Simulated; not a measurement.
The radon ion Rn40+, configuration [Kr] 4d10. All-electron calculation, non-relativistic Kohn-Sham, TPSS, spin-polarised, spherical densities, point nucleus; meta-GGA in the generalised Kohn-Sham scheme; relativity is left out, which matters for an element this heavy. Program: a radial shooting solver on a logarithmic mesh with Libxc functionals.

Radial electron density D(r) = 4 pi r^2 rho(r):

```
   r/bohr * D(r) (the largest magnitude, 159, reaches the edge; | marks zero)
   0.0022 |      *
 0.002481 |       *
 0.002797 |         *
 0.003154 |           *
 0.003556 |             *
 0.004009 |               *
 0.004521 |                  *
 0.005097 |                     *
 0.005747 |                        *
 0.006479 |                           *
 0.007306 |                              *
 0.008237 |                                *
 0.009287 |                                   *
  0.01056 |                                    *
   0.0119 |                                     *
  0.01342 |                                      *
  0.01513 |                                     *
  0.01706 |                                    *
  0.01923 |                                   *
  0.02169 |                                   *
  0.02445 |                                   *
  0.02757 |                                    *
  0.03108 |                                       *
  0.03505 |                                           *
  0.03951 |                                               *
  0.04455 |                                                   *
  0.05023 |                                                      *
  0.05664 |                                                      *
  0.06386 |                                                    *
  0.07258 |                                                 *
  0.08183 |                                              *
  0.09226 |                                             *
    0.104 |                                              *
   0.1173 |                                                 *
   0.1322 |                                                  *
   0.1491 |                                               *
   0.1681 |                                         *
   0.1895 |                                 *
   0.2137 |                         *
    0.241 |                     *
   0.2717 |                     *
   0.3063 |                        *
   0.3454 |                        *
   0.3894 |                     *
   0.4391 |                *
    0.499 |         *
   0.5626 |    *
   0.6344 | *
   0.7153 |*
   0.8064 *
   0.9093 *
    1.025 *
    1.156 *
```

D(r) has 4 maxima, at r = 0.0132, 0.0544, 0.130, 0.334 bohr, and minima at 0.0226, 0.0923, 0.253 bohr, inside which lie 1.92, 11.66, 29.18 electrons.

Timing: the calculation behind this took 0.19 s of wall time on one thread (processor not recorded).
